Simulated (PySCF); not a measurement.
# From computed data to an observable: oscillator strength and radiative lifetime

Al2(mu-Br)2(Me)4 (C4H12Al2Br2), SMILES [Br][Al]([CH3])[CH3].[Br][Al]([CH3])[CH3] (of the two monomers; the molecule is their bridged dimer), neutral, multiplicity 1.

Coordinates come from a PBE-D3(BJ)/def2-SVP optimisation. The isomer is the one that the SMILES or the coordinates give; other isomers of the formula were not compared.

TDA-PBE/def2-SVP (PySCF 2.14.0) puts the first singlet state with f over 0.02 at 6.27 eV (vertical), with the transition dipole (0.000, 0.000, 0.666) in atomic units.

Q: Find the oscillator strength, the wavelength and the radiative lifetime that this transition would have in vacuum if emission retraced absorption.

A: 
|μ|² = 0.4436 au, so |μ| = 1.69 D. ΔE = 6.27/27.211 = 0.2304 hartree. f = (2/3) ΔE |μ|² = 0.068 (the program prints 0.068).
λ = 1239.84/6.27 = 198 nm; ν = 50571 cm⁻¹.
Einstein's coefficient A = 0.6670 ν² f s⁻¹ (ν in cm⁻¹) = 1.2e8 s⁻¹, so τ = 1/A = 8.6 ns. This state is S4; the lower singlets have f = 0.000, 0.000, 0.000. The figure is the radiative limit of this one transition; relaxation, internal conversion, crossing to triplets and a medium change what is measured.
